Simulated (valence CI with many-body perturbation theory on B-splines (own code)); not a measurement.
# Fm67+: calculated level list

Method: valence CI with perturbative core correlation (CI+MBPT): five valence electrons over a frozen Dirac-Fock core [Ar] 3d10, radial functions for each j: 9 s, 9 p, 8 d, 6 f, 3 g, 1 h, with the one-electron correlation potential Σ1, the two-electron term Σ2, the three-electron term Σ3, Breit, model QED; selected CI, second order for the rest, scaled by the run's own slope (own B-spline code, finite nucleus).

The last digits are not significant, and no measured levels were compared; by estimate large intervals hold to a few tenths of a per cent, small ones and those within an open d or f shell to about a per cent. Among the levels kept, up to 640 cm⁻¹ of a level comes from second order outside the variational space, and about a tenth of that is noise between levels of different J, which matters for small intervals.

Levels 1 to 33 of 33, with energies above the lowest level, (4s^2 4p1/2^2 4p3/2) J=3/2. "Leading %" is the weight of the configuration and term that name the level; weights of strongly mixed levels are sums over their largest components and can fall short, so below about 35 % the name and the second component can differ from the true leading terms, or belong to a minority configuration. In the jj column 3d3/2^4 stands for four electrons in 3d with j = 3/2.

```tsv
No.	Configuration	Term	J	E (eV)	Leading %	Leading jj	g
1	4s2 4p3	2P°	3/2	0.00	49	4s^2 4p1/2^2 4p3/2 (100 %)	1.332
2	4s2 4p2 4d	2D	3/2	250.84	43	4s^2 4p1/2^2 4d3/2 (100 %)	0.783
3	4s2 4p2 4d	2D	5/2	359.24	36	4s^2 4p1/2^2 4d5/2 (99 %)	1.193
4	4s2 4p3	4S°	3/2	481.84	55	4s^2 4p1/2 4p3/2^2 (100 %)	1.457
5	4s2 4p3	2D°	5/2	489.66	99	4s^2 4p1/2 4p3/2^2 (99 %)	1.188
6	4s2 4p3	2P°	1/2	500.42	99	4s^2 4p1/2 4p3/2^2 (99 %)	0.650
7	4s2 4p2 4f	2F°	5/2	631.35	41	4s^2 4p1/2^2 4f5/2 (99 %)	0.845
8	4s 4p4	4P	5/2	656.71	67	4s 4p1/2^2 4p3/2^2 (97 %)	1.460
9	4s2 4p2 4f	2F°	7/2	664.99	37	4s^2 4p1/2^2 4f7/2 (99 %)	1.135
10	4s 4p4	2S	1/2	680.35	62	4s 4p1/2^2 4p3/2^2 (94 %)	2.020
11	4s 4p4	2P	3/2	682.17	46	4s 4p1/2^2 4p3/2^2 (89 %)	1.177
12	4s2 4p2 4d	4F	5/2	730.75	46	4s^2 4p1/2 4p3/2 4d3/2 (99 %)	0.959
13	4s2 4p2 4d	4F	3/2	732.25	40	4s^2 4p1/2 4p3/2 4d3/2 (98 %)	0.891
14	4s2 4p2 4d	4D	1/2	732.26	80	4s^2 4p1/2 4p3/2 4d3/2 (99 %)	0.190
15	4s2 4p2 4d	2G	7/2	739.29	56	4s^2 4p1/2 4p3/2 4d3/2 (99 %)	1.012
16	4s2 4p2 4d	2D	5/2	762.16	38	4s^2 4p1/2 4p3/2 4d3/2 (97 %)	1.143
17	4s2 4p2 4d	2D	3/2	765.89	35	4s^2 4p1/2 4p3/2 4d3/2 (91 %)	1.188
18	4s2 4p2 4d	2P	1/2	766.97	39	4s^2 4p1/2 4p3/2 4d3/2 (95 %)	1.678
19	4s2 4p2 4d	4D	7/2	827.22	48	4s^2 4p1/2 4p3/2 4d5/2 (100 %)	1.305
20	4s2 4p2 4d	2G	9/2	836.42	65	4s^2 4p1/2 4p3/2 4d5/2 (100 %)	1.178
21	4s2 4p2 4d	2P	3/2	838.20	47	4s^2 4p1/2 4p3/2 4d5/2 (99 %)	1.325
22	4s2 4p2 4d	2F	5/2	841.16	38	4s^2 4p1/2 4p3/2 4d5/2 (99 %)	1.108
23	4s2 4p2 4d	4P	5/2	855.33	40	4s^2 4p1/2 4p3/2 4d5/2 (97 %)	1.291
24	4s2 4p2 4d	2F	7/2	857.93	66	4s^2 4p1/2 4p3/2 4d5/2 (98 %)	1.133
25	4s2 4p2 4d	2D	3/2	861.90	60	4s^2 4p1/2 4p3/2 4d5/2 (99 %)	0.936
26	4s2 4p2 4d	2P	1/2	863.88	55	4s^2 4p1/2 4p3/2 4d5/2 (98 %)	1.215
27	4s 4p3 4d	4D°	5/2	904.40	29	4s 4p1/2^2 4p3/2 4d3/2 (98 %)	1.243
28	4s 4p3 4d	4D°	3/2	905.27	29	4s 4p1/2^2 4p3/2 4d3/2 (98 %)	1.250
29	4s 4p3 4d	4P°	1/2	905.83	48	4s 4p1/2^2 4p3/2 4d3/2 (98 %)	2.301
30	4s 4p3 4d	2F°	7/2	912.85	25	4s 4p1/2^2 4p3/2 4d3/2 (97 %)	1.222
31	4s 4p3 4d	2D°	3/2	927.03	33	4s 4p1/2^2 4p3/2 4d3/2 (92 %)	1.004
32	4s 4p3 4d	2F°	5/2	934.61	35	4s 4p1/2^2 4p3/2 4d3/2 (95 %)	0.924
33	4s 4p3 4d	4D°	1/2	935.58	45	4s 4p1/2^2 4p3/2 4d3/2 (95 %)	0.542
```

The ionisation energy to 4s2 4p2 3P_0 of the next ion comes out as 4840.7 eV (NIST: 4840 ± 40 eV (theoretical)). All 33 levels together are meant to be complete up to 964.11 eV.

Time and hardware: the calculation behind this needed 71 s (wall time) on one thread of Arm Neoverse V1. The host was shared with other jobs, which can slow a run.
